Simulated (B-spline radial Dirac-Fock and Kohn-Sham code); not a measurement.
# Lr³⁺: M4-N45N45 lines in intermediate coupling

System: lawrencium as Lr³⁺, configuration [Rn] 5f13 7s1 (not the ground configuration).

Input file task.json (cfg lists n, l and occupation; rrms is the nuclear radius in fm):

```json
{"items": [{
  "Z": 103,
  "q": 3,
  "cfg": [[1, 0, 2], [2, 0, 2], [2, 1, 6], [3, 0, 2], [3, 1, 6], [3, 2, 10], [4, 0, 2], [4, 1, 6], [4, 2, 10], [4, 3, 14], [5, 0, 2], [5, 1, 6], [5, 2, 10], [5, 3, 13], [6, 0, 2], [6, 1, 6], [7, 0, 1]],
  "A": 266,
  "rrms": 5.9465,
  "do": ["binding", "quiet", "double"]
}]}
```

Run with: `python xray_run.py task.json out`

Calculated with an atomic code on a B-spline grid, using multi-electron Dirac-Fock with separately optimised hole states, Breit and Lamb-shift corrections added in first order. The two-hole levels come from diagonalising the Coulomb interaction among the jj configurations; intensities are independent-particle Coulomb rates. Kinetic energies are from the vacuum level. Correlation and solid-state effects are left out. Open outer shells are spectators and are not coupled to the holes.

```
kinetic energy (eV)  J  leading jj holes (weight)  leading LS term (weight)  intensity (%)
             2691.2  0                N4N4 (1.00)                ³P0 (0.54)            8.5
             2705.1  2                N4N4 (1.00)                ³F2 (0.63)           25.8
             2777.5  4                N4N5 (1.00)                ¹G4 (0.84)           28.6
             2778.3  1                N4N5 (1.00)                ³P1 (1.00)            8.9
             2780.7  2                N4N5 (1.00)                ³P2 (0.51)           13.3
             2786.3  3                N4N5 (1.00)                ³F3 (1.00)           14.3
             2846.2  0                N5N5 (1.00)                ¹S0 (0.54)            0.1
             2858.0  2                N5N5 (1.00)                ¹D2 (0.48)            0.4
             2862.9  4                N5N5 (1.00)                ³F4 (0.84)            0.2
```

The strongest line, by its leading LS label ¹G4, lies at 2777.5 eV. The mean weight of the leading component is 1.00 in jj and 0.71 in LS coupling, so jj labels describe these levels better.
